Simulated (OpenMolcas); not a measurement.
Pd2+ with 6 ligands (hydrogen cyanide (N-bound)) in tetragonal octahedral coordination (D4h) at 2.24 Å, the axial distance 2.061 Å. Ligand basis ANO-RCC-VDZP.
```
Pd    0.0000    0.0000    0.0000
N     2.2400    0.0000    0.0000
C     3.3900    0.0000    0.0000
H     4.4600    0.0000    0.0000
N     0.0000    2.2400    0.0000
C     0.0000    3.3900    0.0000
H     0.0000    4.4600    0.0000
N    -2.2400    0.0000    0.0000
C    -3.3900    0.0000    0.0000
H    -4.4600    0.0000    0.0000
N     0.0000   -2.2400    0.0000
C     0.0000   -3.3900    0.0000
H     0.0000   -4.4600    0.0000
N     0.0000    0.0000    2.0608
C     0.0000    0.0000    3.2108
H     0.0000    0.0000    4.2808
N     0.0000    0.0000   -2.0608
C     0.0000    0.0000   -3.2108
H     0.0000    0.0000   -4.2808
```

| Item | Value |
| --- | --- |
| Program | OpenMolcas 26.06 |
| Method | SS-CASPT2, IPEA 0.25 Eh, imaginary shift 0.1 Eh (closed shells correlated: 4s 4p and the ligand valence shells) |
| Basis | ANO-RCC-VDZP [6s5p3d1f] |
| Scalar Hamiltonian | DKH2, point nucleus |
| Active space | 8 electrons in 5 orbitals (4d) |
| State averaging | 2S+1 = 3 even, 10 roots; 2S+1 = 1 even, 15 roots |
| Spin-orbit coupling | state interaction with AMFI integrals over the reference wave functions |

(1) What is the spin-free ground state (labels of D4, the rotations of D4h)?

(2) Where is the first state of the same spin?

(3) What are the lowest two levels with spin-orbit coupling?

(4) What is χT at 300 K, and how does it compare with the textbook value?

Results:

(1) 3B1, 1-fold in its orbital part; it has the highest spin that d8 allows.

(2) 3B2 at 16400 cm-1 above the ground state.

(3) A 2-fold level E with g = 0.00, 0.00, 4.58, then a 1-fold level B2 12 cm-1 above it. Their leading multiplicities are 3 (100 %) and 3 (100 %).

(4) The lowest level has 2S+1 = 3, for which the spin-only value is χT = S(S+1) / 2 = 1.000 cm3 K/mol (g = 2). The computed 1.285 at 300 K differs by +0.285, through orbital momentum, spin-orbit coupling and any other state in reach.

Over all roots computed the reference weight is 0.56; a low but even weight reflects the number of correlated electrons. Real 4d8 and 5d8 ions are as a rule square planar and diamagnetic. This shell can be high or low spin here, a state of another spin lies low, and with metal d orbitals alone active their balance is uncertain, so the ground spin may be wrong. The least metal-like active orbital is 84 % on the metal (Löwdin) and no ligand orbital is active, so the numbers are rough. Ligand-to-metal charge-transfer states are missing. With no ligand orbital active B as a rule stays too high, so bands that hang on it stand too high and its fall with covalency is understated. With one d shell and no ligand orbital active, 10Dq can be off by a tenth or more. No π* orbital is active, which lowers the field, and the bond length is a model value, so 10Dq can be off either way by tens of per cent, and charge-transfer states below the high d-d states are missing. No measured value stands beside these numbers; the geometry was imposed, not optimised, and the real ion may take another.

With an even number of electrons the g values are those of a degenerate or nearly degenerate non-Kramers pair.

Cost: the OpenMolcas run behind this (19 atoms in its input) needed 9.3 min of wall time on one thread of Intel Xeon Platinum 8259CL (Skylake/Cascade Lake). Launch command: `OMP_NUM_THREADS=1 MOLCAS_MEM=2457 MOLCAS_PROJECT=a pymolcas a.inp > a.log`. The host was shared with other jobs.
